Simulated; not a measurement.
The numbers below are computed, except where a source is named.
Spin polarisation of the 5d1 shell in Lu. Start: [Xe] 4f14 5d(up 0.5, down 0.5) 6s2; electrons of 5d are moved from spin down to spin up, other shells keep equal spins. Level of theory: scalar-relativistic Kohn-Sham, SCAN, spin-polarised, spherical densities, finite nucleus; meta-GGA in the generalised Kohn-Sham scheme; Fermi nuclear charge, rms radius of each element as measured or else 0.836 A^(1/3) + 0.57 fm (a radial shooting solver on a logarithmic mesh with Libxc functionals). Estimate the energy gained and the exchange splitting at a moment of 0.75 Bohr magnetons.

Answer. At moment 0.75 the spin-polarisation energy is -0.141 eV and the 5d exchange splitting 0.648 eV, that is 0.864 eV per Bohr magneton; E = -I m^2/4 would give I = 1.005 eV.

Timing: of two timed runs behind this, the shorter needed 0.29 s of wall time and the longer 0.49 s, on one thread (processor not recorded).
